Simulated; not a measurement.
Input:

Input:
```yaml
crystal:
  periodic: [false, false, false]
  atoms:
    - {symbol: Zn, position_ang: [0.00000000, 0.00000000, 0.00000000]}
    - {symbol: Br, position_ang: [-0.00000000, -0.00000000, -2.27035735]}
    - {symbol: Br, position_ang: [0.00000000, 0.00000000, 2.27035735]}
basis:
  gaussian:
    orbitals: STO-3G
hamiltonian:
  xc: {name: PBE0}
total_charge: 1
magnetization: {spin_polarized: true, initial_magnetization: 1}
```

Predict the final energy.

-6849.94449 Eh (PBE0/STO-3G). The basis has 54 functions.

The determinant is spin-contaminated: <S^2> is 0.93 against 0.75 for a pure state.
